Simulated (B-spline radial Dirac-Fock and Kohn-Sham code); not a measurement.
**Mc 4d3/2: cross section and angular parameters**

System: the Mc atom in the configuration [Rn] 5f14 6d10 7s2 7p3 (predicted ground configuration); threshold 1834.8 eV (orbital energy of the model). Method: Dirac-Hartree-Slater photoionisation with a Latter tail; cross sections with all multipoles, angular parameters from the dipole term and its interference with E2. Computed with a radial atomic solver.

For linearly polarised light dσ/dΩ = σ/(4π) [1 + β P₂(cos θ) + (δ + γ cos²θ) sin θ cos φ], with θ from the polarisation vector and φ the angle between the beam and the projection of the electron momentum on the plane normal to the polarisation.

| hν (eV) | σ (kb) | β | γ | δ |
| --- | --- | --- | --- | --- |
| 1990 | 139 | -0.133 | 0.091 | 0.159 |
| 3670 | ? | ? | ? | ? |
| 5340 | 30.2 | 1.069 | -0.089 | 0.028 |
| 5414.7 | 29.4 | 1.078 | -0.089 | 0.029 |
| 7200 | 15.6 | 1.240 | 0.008 | 0.065 |
| 8047.8 | 12.0 | 1.288 | 0.095 | 0.080 |
| 9251.7 | 8.52 | 1.338 | 0.239 | 0.099 |
| 9270 | 8.48 | 1.339 | 0.241 | 0.100 |
| 10600 | 6.04 | 1.378 | 0.414 | 0.117 |
| 11200 | 5.24 | 1.392 | 0.495 | 0.125 |
| 12000 | 4.37 | 1.408 | 0.604 | 0.133 |
| 12400 | 4.00 | 1.415 | 0.659 | 0.138 |

Question: Give the values at 3670 eV.

Answer: σ = 61.9 kb, β = 0.734, γ = 0.051, δ = 0.017.
